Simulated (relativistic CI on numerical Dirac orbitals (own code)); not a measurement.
# Electric-dipole lines of Th LXXXVIII

Computed by Dirac-Coulomb-Breit CI, KLI orbitals optimised for each configuration, QED by a radiative potential, unscaled Slater integrals (own radial code, finite nucleus).

CI space (outside the closed core 1s2): 2s, 2p, 3s, 3p, 3d, 4s, 4p, 4d, 4f, 5s, 5p, 5d, 5f, 5g, 6s, 6p, 6d. Levels of other configurations are missing.

```csv
λ vac (nm),Lower,Upper,A (s⁻¹),gf,Branching (%)
0.06077,2p 2P°_3/2 [3],4d 2D_5/2 [14],1.24e+15,4.13e-01,74.3
0.06534,2s 2S_1/2 [1],3p 2P°_3/2 [6],1.01e+15,2.60e-01,97.8
0.06625,2p 2P°_1/2 [2],3d 2D_3/2 [7],3.84e+15,1.01e+00,85.0
0.06945,2s 2S_1/2 [1],3p 2P°_1/2 [5],1.89e+15,2.73e-01,99.4
0.08133,2p 2P°_3/2 [3],3d 2D_5/2 [8],3.81e+15,2.27e+00,98.8
0.15764,3p 2P°_3/2 [6],5d 2D_5/2 [21],2.08e+14,4.65e-01,23.8
0.15787,3d 2D_3/2 [7],5f 2F°_5/2 [20],2.77e+14,6.21e-01,58.8
0.16326,3d 2D_5/2 [8],5f 2F°_7/2 [23],2.73e+14,8.73e-01,61.2
0.19198,3p 2P°_1/2 [5],4d 2D_3/2 [12],3.17e+14,7.00e-01,16.0
0.22716,3p 2P°_3/2 [6],4d 2D_5/2 [14],4.16e+14,1.93e+00,24.9
0.22763,3d 2D_3/2 [7],4f 2F°_5/2 [13],8.11e+14,3.78e+00,90.4
0.23770,3d 2D_5/2 [8],4f 2F°_7/2 [15],8.22e+14,5.57e+00,96.6
0.30755,2s 2S_1/2 [1],2p 2P°_3/2 [3],6.67e+13,3.78e-01,99.7
0.42165,4p 2P°_1/2 [10],5d 2D_3/2 [19],5.51e+13,5.87e-01,5.3
0.48911,4p 2P°_3/2 [11],5d 2D_5/2 [21],8.53e+13,1.84e+00,9.8
0.49007,4d 2D_3/2 [12],5f 2F°_5/2 [20],1.47e+14,3.17e+00,31.2
0.50877,4d 2D_5/2 [14],5f 2F°_7/2 [23],1.55e+14,4.81e+00,34.7
0.50877,4f 2F°_5/2 [13],5g 2G_7/2 [22],2.51e+14,7.81e+00,94.4
0.51745,4f 2F°_7/2 [15],5g 2G_9/2 [24],2.55e+14,1.02e+01,97.8
0.55899,4p 2P°_3/2 [11],5s 2S_1/2 [16],6.07e+13,5.68e-01,17.4
0.90116,5p 2P°_3/2 [18],6d 2D_5/2 [29],2.51e+13,1.84e+00,4.9
1.0380,3s 2S_1/2 [4],3p 2P°_3/2 [6],1.07e+13,6.93e-01,1.0
1.0384,5p 2P°_3/2 [18],6s 2S_1/2 [25],2.41e+13,7.80e-01,10.9
1.0929,3p 2P°_1/2 [5],3d 2D_3/2 [7],6.20e+12,4.44e-01,0.1
2.4950,4s 2S_1/2 [9],4p 2P°_3/2 [11],2.63e+12,9.83e-01,0.4
2.6179,4p 2P°_1/2 [10],4d 2D_3/2 [12],1.94e+12,7.96e-01,0.1
4.9360,5s 2S_1/2 [16],5p 2P°_3/2 [18],8.64e+11,1.26e+00,0.2
5.1702,5p 2P°_1/2 [17],5d 2D_3/2 [19],6.91e+11,1.11e+00,0.1
8.6182,6s 2S_1/2 [25],6p 2P°_3/2 [27],3.44e+11,1.53e+00,0.1
9.0184,6p 2P°_1/2 [26],6d 2D_3/2 [28],2.86e+11,1.40e+00,0.0
```

Terms are leading LS components. Brackets give the number of a level in order of energy, since labels repeat. The list gives strong lines, with weight on those to low levels, without lines whose two gauges differ by over a factor of 2.5. Levels whose partners in the same complex of configurations lie outside the list can be far off, and so can their lines. Rates are taken at the computed energies, electric ones in the length gauge.

At this charge energies of transitions that change n are usually good to better than 1 %, and those within a shell (Δn = 0) to a few per cent.

**Question.** From the table, what is the radiative lifetime of 4d 2D_5/2?

**Answer.** The listed rates from this level add up to about 1.66e+15 s⁻¹, 99 % of its decay; with all channels τ = 5.98e-16 s.

The run behind this took 1.3 s of wall time on one thread (processor not recorded).
